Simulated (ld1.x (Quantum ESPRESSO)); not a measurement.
cerium (Ce) ultrasoft: all-electron and pseudo phase curves

```
Element                 : Ce (Z = 58)
Generator               : ld1.x (Quantum ESPRESSO) 7.5
Type                    : ultrasoft
Functional              : PBE
Relativity              : scalar-relativistic
Frozen core             : [Kr] 4d10 4f1
Valence charge          : 11
Reference configuration : 5s2 5p6 5d1 6s2 6p0
Partial waves           : 5s (bound): rcut 2.70, rcutus 3.10 bohr; 6s (bound): rcut 2.70, rcutus 3.10 bohr; 5p (bound): rcut 2.90, rcutus 3.15 bohr; 6p (bound, empty): rcut 2.90, rcutus 3.15 bohr; 5d (bound): rcut 2.65, rcutus 3.45 bohr; 5d channel at 0.3 Ry: rcut 2.65, rcutus 3.45 bohr
Local potential         : all-electron potential smoothed inside 3.30 bohr (lloc = -1)
Core correction         : Bessel-smoothed model core inside 1.95 bohr
Augmentation charge     : PSQ, radius 2.40 bohr
```

The phase is arctan(r·u′/u) with u = r·R(r), unwrapped; energies in Ry, scanned from -5 to 5 Ry. A pole is an energy at which the radial function vanishes at the test radius. The pseudo phase is shifted by a multiple of π to meet the all-electron one at the reference energy, and phase errors are pseudo minus all-electron; the curves can meet again beyond the range given. Levels narrower than the energy grid can be missing from the lists of poles.

```tsv
channel	radius (bohr)	reference energy (Ry)	poles, all-electron	poles, pseudo	unbroken range about the reference energy with phases within 0.05 rad	phase error 1 Ry above the reference energy (rad)
s	3.75	-0.28	-2.97, 1.01	-2.97, -0.40, 0.78	-0.3 to 1.0	-0.046
p	3.75	-0.10	-1.67, 1.83	-1.67, 1.48, 4.75	below 1.4	-0.034
d	3.75	-0.22	0.10, 3.35	0.10, 3.16	below 1.4	-0.001
```

The ghost test of this file was not conclusive. Its overlap operator is not positive definite in a basis up to 400 Ry (lowest eigenvalue s -1.36), so the file is unfit for use: the generalised eigenproblem breaks down once the basis is large enough, and its test numbers describe a broken file.

Phases in the s channel:

```json
{"E (Ry)": "-5.00", "all-electron": "1.442", "pseudo": "4.584"}
{"E (Ry)": "-4.48", "all-electron": "1.434", "pseudo": "4.576"}
{"E (Ry)": "-3.96", "all-electron": "1.422", "pseudo": "4.565"}
{"E (Ry)": "-3.44", "all-electron": "1.406", "pseudo": "4.548"}
{"E (Ry)": "-2.92", "all-electron": "-1.700", "pseudo": "1.442"}
{"E (Ry)": "-2.40", "all-electron": "-1.764", "pseudo": "1.380"}
{"E (Ry)": "-1.88", "all-electron": "-1.803", "pseudo": "1.343"}
{"E (Ry)": "-1.36", "all-electron": "-1.869", "pseudo": "1.281"}
{"E (Ry)": "-0.84", "all-electron": "-2.032", "pseudo": "1.133"}
{"E (Ry)": "-0.32", "all-electron": "-2.919", "pseudo": "-2.929"}
{"E (Ry)": "0.20", "all-electron": "-4.400", "pseudo": "-4.448"}
{"E (Ry)": "0.72", "all-electron": "-4.650", "pseudo": "-4.696"}
{"E (Ry)": "1.24", "all-electron": "-4.752", "pseudo": "-4.810"}
{"E (Ry)": "1.76", "all-electron": "-4.833", "pseudo": "-4.931"}
{"E (Ry)": "2.28", "all-electron": "-4.947", "pseudo": "-5.210"}
{"E (Ry)": "2.80", "all-electron": "-5.283", "pseudo": "-6.620"}
{"E (Ry)": "3.32", "all-electron": "-7.024", "pseudo": "-7.496"}
{"E (Ry)": "3.84", "all-electron": "-7.599", "pseudo": "-7.675"}
{"E (Ry)": "4.36", "all-electron": "-7.731", "pseudo": "-7.750"}
{"E (Ry)": "4.88", "all-electron": "-7.792", "pseudo": "-7.793"}
```

The calculation behind this needed 2.4 s (wall time) on one thread (processor not recorded).
